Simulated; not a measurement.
The cluster In2N3⁻. Charge -1, multiplicity 1. Geometry relaxed at PBE0-D4/def2-SVPD.

| atom | x (Å) | y (Å) | z (Å) |
| --- | --- | --- | --- |
| In1 | 1.1873 | -0.6826 | -0.7934 |
| In2 | -1.8547 | 1.0059 | 2.2093 |
| N3 | -1.4522 | 0.8976 | -0.1659 |
| N4 | 2.6722 | -1.5361 | -1.6164 |
| N5 | -0.5526 | 0.3152 | 0.3663 |

In the def2 sets In takes a core potential; there is no spin–orbit coupling. At PBE0-D4/def2-TZVPD a quintet of charge -1 lies 1.49 eV below the restricted singlet, each at its own geometry. The structure comes from a short search, and lower isomers may exist.

Q: Estimate the harmonic wavenumbers at RKS PBE0-D4/def2-SVPD (unscaled). Is this a minimum?

A: 49, 54, 81, 161, 192, 309, 509, 739, 1696 cm⁻¹. Yes, no mode is imaginary beyond noise. Zero-point energy 22.7 kJ/mol. Hardware: 4 threads of Arm Neoverse V1 on a shared host. Wall time 57 s.
